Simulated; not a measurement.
Db101+, configuration [He] 2s2. Calculated with a radial shooting solver on a logarithmic mesh with Libxc functionals: Dirac Kohn-Sham, PBE, spin-unpolarised, spherical densities, finite nucleus; Fermi nuclear charge, rms radius 5.96 fm (estimated from 0.836 A^(1/3) + 0.57 fm).

Spin-orbit splittings of the eigenvalues, e(l+1/2) - e(l-1/2), with zeta = 2 splitting/(2l+1) and mean radii in bohr:

| shell | occ. | splitting (eV) | zeta (eV) | <r> j=l-1/2 | <r> j=l+1/2 |
|---|---|---|---|---|---|
| 2p | 0 | ? | ? | 0.03447 | 0.04581 |
| 3d | 0 | 539.7 | 215.9 | 0.09521 | 0.1003 |

Estimate the 2p splitting.

Answer. 8294 eV (zeta = 5529 eV).

The calculation behind this took 0.05 s (wall time) on one thread (processor not recorded).
